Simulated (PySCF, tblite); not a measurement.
Task: What does the GFN2-xTB structure of `CO[C@@H]1C[C@H](F)[SiH2]O1` look like in three dimensions?

Result: 
```xyz
17
C4H9FO2Si angstrom
C      1.774   -0.668   -1.610
O      1.325   -0.147   -0.378
C      0.208    0.669   -0.476
C     -0.100    1.219    0.922
C     -0.884    0.151    1.679
F     -0.022   -0.636    2.429
Si    -1.679   -0.876    0.257
O     -0.914   -0.047   -0.929
H      0.990   -1.253   -2.100
H      2.091    0.141   -2.279
H      2.622   -1.308   -1.376
H      0.378    1.474   -1.213
H     -0.711    2.115    0.820
H      0.832    1.459    1.431
H     -1.561    0.601    2.411
H     -1.263   -2.268    0.346
H     -3.095   -0.613    0.055
```

Any rigid rotation of these coordinates is as good. Atoms count from 1 in this order. The 5-membered ring C3–C4–C5–Si7–O8 has internal angles of 94.1° to 113.4°; it is puckered, 0.15 Å rms from its mean plane, widest ring torsion 39°. Of the pairs four or more bonds apart, O8···H9 is among the closest relative to their van der Waals radii: 2.54 Å, 93 % of the sum of Bondi's values. Si7 (oxygen-bound silicon) has angles from 94.1° to 117.4°. The C–O distances run from 1.386 Å (O2–C3, drawn single) to 1.411 Å (C1–O2, drawn single), a spread of 0.025 Å.

Bonds between heavy atoms (Å): C1–O2 1.411, O2–C3 1.386, C3–C4 1.533, C4–C5 1.526, C5–F6 1.387, C5–Si7 1.926, Si7–O8 1.637, C3–O8 1.406.

The geometry is computed with GFN2-xTB (gas phase).

Point group: C1 (no symmetry element, even within 0.4 Å). Its GFN2-xTB frequencies are all real (lowest 67 cm⁻¹). One conformer, not necessarily the lowest (C1–O2–C3–C4 -177°, O2–C3–C4–C5 -82°, C3–C4–C5–F6 94°, C4–C5–Si7–O8 5°, C5–Si7–O8–C3 19°). 3 starts were optimised and ended at 0.00, 0.73 and 0.73 kcal/mol (GFN2-xTB); the lowest of these is shown.

Time and hardware: one of the runs behind this, the PBE0/pcSseg-1 NMR shielding run (17 atoms in its input), took 34 s on one thread (processor not recorded).
